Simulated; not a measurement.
B3LYP has the VWN-RPA correlation part, as in Gaussian. 

adamantane-like cage (HSi)3(phenylSi)O6 (charge 0, multiplicity 1)

All values below come from B3LYP-D3(BJ)/def2-SVP.

HOMO: -7.33 eV
dipole moment: 0.345 e·Å
LUMO: -1.10 eV
HOMO–LUMO gap: 6.23 eV
total energy: -50139.39 eV

Bonds (Å): Si1–O5 1.684, Si1–O6 1.681, Si1–O7 1.681, Si1–C14 1.832, Si2–O5 1.672, Si2–O9 1.678, Si2–O10 1.678, Si2–H11 1.464, Si3–O6 1.674, Si3–O8 1.677, Si3–O10 1.676, Si3–H12 1.464, Si4–O7 1.674, Si4–O8 1.677, Si4–O9 1.676, Si4–H13 1.464, C14–C15 1.407, C14–C19 1.406, C15–C16 1.396, C15–H20 1.093, C16–C17 1.398, C16–H21 1.093, C17–C18 1.398, C17–H22 1.093, C18–C19 1.396, C18–H23 1.093, C19–H24 1.093. Angles (°): O5–Si1–O6 104.5, O5–Si1–O7 104.2, O5–Si1–C14 115.1, O6–Si1–O7 105.8, O6–Si1–C14 112.9, O7–Si1–C14 113.4, O5–Si2–O9 105.6, O5–Si2–O10 105.5, O5–Si2–H11 113.5, O9–Si2–O10 105.4, O9–Si2–H11 113.1, O10–Si2–H11 113.1, O6–Si3–O8 105.5, O6–Si3–O10 105.6, O6–Si3–H12 113.2, O8–Si3–O10 105.4, O8–Si3–H12 113.2, O10–Si3–H12 113.2, O7–Si4–O8 105.5, O7–Si4–O9 105.6, O7–Si4–H13 113.3, O8–Si4–O9 105.4, O8–Si4–H13 113.1, O9–Si4–H13 113.2, Si1–O5–Si2 117.8, Si1–O6–Si3 117.4, Si1–O7–Si4 117.5, Si3–O8–Si4 117.1, Si2–O9–Si4 116.7, Si2–O10–Si3 116.8, Si1–C14–C15 120.6, Si1–C14–C19 120.3, C15–C14–C19 119.1, C14–C15–C16 120.4, C14–C15–H20 119.9, C16–C15–H20 119.7, C15–C16–C17 120.0, C15–C16–H21 120.0, C17–C16–H21 120.1, C16–C17–C18 120.1, C16–C17–H22 119.9, C18–C17–H22 119.9, C17–C18–C19 120.0, C17–C18–H23 120.1, C19–C18–H23 120.0, C14–C19–C18 120.4, C14–C19–H24 119.7, C18–C19–H24 119.9.
Charge 0, spin multiplicity 1.
